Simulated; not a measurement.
A structure relaxed at r2SCAN-D4/def2-SVP, charge 0, singlet:

```
atom   x (Å)   y (Å)   z (Å)
 Ti1  -0.150  -0.371  -1.596
 Cl2  -2.020  -0.542  -2.879
 Cl3   1.379  -0.877  -3.200
  N4  -1.215  -0.589   0.200
  C5  -1.657   0.271   1.259
  C6  -0.831  -1.852   0.330
  N7  -1.279  -2.714   1.301
  C8  -2.625  -2.623   1.829
  C9  -0.467  -3.814   1.773
 N10   0.045  -2.179  -0.639
 C11   0.205  -3.508  -1.187
 H12  -1.504  -0.179   2.257
 H13  -2.724   0.541   1.162
 H14  -1.088   1.218   1.228
 H15  -3.199  -1.885   1.255
 H16  -3.130  -3.601   1.729
 H17  -2.640  -2.341   2.898
 H18   0.578  -3.658   1.479
 H19  -0.804  -4.794   1.385
 H20  -0.509  -3.853   2.876
 H21   0.474  -3.418  -2.249
 H22   1.013  -4.080  -0.695
 H23  -0.726  -4.099  -1.116
 N24  -0.241   1.674  -1.501
 C25  -0.612   2.652  -2.499
 C26   0.824   1.772  -0.684
 N27   1.378   2.957  -0.265
 C28   0.583   4.158  -0.124
 C29   2.797   3.079  -0.007
 N30   1.265   0.564  -0.353
 C31   1.959   0.229   0.857
 H32   0.255   3.251  -2.830
 H33  -1.396   3.347  -2.146
 H34  -1.020   2.125  -3.374
 H35  -0.483   3.903  -0.143
 H36   0.804   4.631   0.849
 H37   0.787   4.901  -0.917
 H38   3.314   2.171  -0.341
 H39   3.020   3.247   1.063
 H40   3.205   3.933  -0.577
 H41   1.501  -0.672   1.303
 H42   3.023  -0.014   0.680
 H43   1.911   1.039   1.608
```

(1) Give its formula, name or SMILES.

(2) Summarise the bond lengths by kind (pairs closer than 1.2 times the sum of covalent radii, bridged metal pairs left out).

Results:

(1) cis-TiCl2(guanMe)2 (C10H24Cl2N6Ti).

(2) 14 × C–N 1.33 to 1.45 Å; 4 × N–Ti 2.05 to 2.10 Å; 2 × Cl–Ti 2.27 Å; 24 × C–H 1.10 to 1.11 Å. The metal has 6 neighbours: Cl 2.27 Å, Cl 2.27 Å, N 2.10 Å, N 2.06 Å, N 2.05 Å, N 2.10 Å.

Single mean-field runs in def2-SVP are fitted with def2-universal-jkfit. The relaxation made no stability test and no search for a lower SCF solution.

Timing: the r2SCAN-D4/def2-SVP relaxation behind this (43 atoms in its input) took 2.5 min on one NVIDIA H100 GPU, with 2 threads of AMD EPYC 7R13. Launch command: `dft run in.yaml --threads 2 --pin off --events-out ev --progress --plain --max-ram 32768MiB --backend cuda --devices 0, --max-vram 18GiB`. The host and GPU were shared, so the time is rough. The program was a development build.
